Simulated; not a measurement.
`C[Se][SiH2]Cl` + `O[SiH2]O` → `O[SiH2]O[SiH2]Cl` + `C[SeH]`  (ligand exchange at the Si–Se bond)

Calculated with an electronic-structure code (gas phase, PBE0-D4/def2-TZVP geometries, no zero-point term in ΔE). CCSD(T)/CBS is the MP2 limit (def2-TZVPP, def2-QZVPP) plus CCSD(T) − MP2 in def2-TZVPP, frozen cores. Functionals use def2-TZVPP. For Se outer-core shells are correlated without core-valence functions, which leaves a few kJ/mol of doubt a bond. Scalar relativity is left out up to krypton. One conformer a species, not always the lowest.

Problem. Is it downhill or uphill in electronic energy at CCSD(T)/CBS, and by how much? (Estimate.)

Solution. The calculation gave: Downhill: ΔE = -52.4 kJ/mol.

Problem. What do these levels give: LDA (SPW92), BLYP-D4, r2SCANh-D4, r2SCAN0-D4, PBE-QIDH, r2SCAN, CAM-B3LYP, HF/def2-SVP, MP2/def2-SVP, CCSD/def2-SVP, HF/def2-TZVPP, MP2/CBS(def2)? (Best estimate.)

Solution. The calculation gave: LDA (SPW92) -41.7, BLYP-D4 -53.4, r2SCANh-D4 -52.1, r2SCAN0-D4 -53.3, PBE-QIDH -49.8, r2SCAN -51.1, CAM-B3LYP -64.3, HF/def2-SVP -74.5, MP2/def2-SVP -56.3, CCSD/def2-SVP -62.5, HF/def2-TZVPP -77.4, MP2/CBS(def2) -47.5 kJ/mol.

Largest T1 diagnostic among the species: 0.011.

Leaving LDA and LC-ωPBE aside and taking each functional with its dispersion term where it has one, the values, not all of them listed here, spread over 27.8 kJ/mol, from BHLYP-D4 to PBE-D4. LDA lies −4.4 kJ/mol from PBE without D4. From BLYP to BHLYP (50 % exact exchange), in def2-TZVPP and without D4, ΔE moves by −13.0 kJ/mol.

Wall-clock times of runs on species here (6 to 10 atoms): LC-wPBE/def2-TZVPP single point, 0.95 s on 4 threads; BHLYP-D4/def2-TZVPP single point (4 runs), 1.1 to 3.4 s each on 2 to 4 threads; r2SCANh-D4/def2-TZVPP single point (4 runs), 1.8 to 5.5 s each on 2 to 4 threads; PBE0-D4/def2-TZVP vibrational analysis (4 runs), 27 s to 2.3 min each on 2 to 4 threads. The processor was Arm Neoverse V1 (where recorded). Some hosts were shared, so the times are rough. The program was a development build.
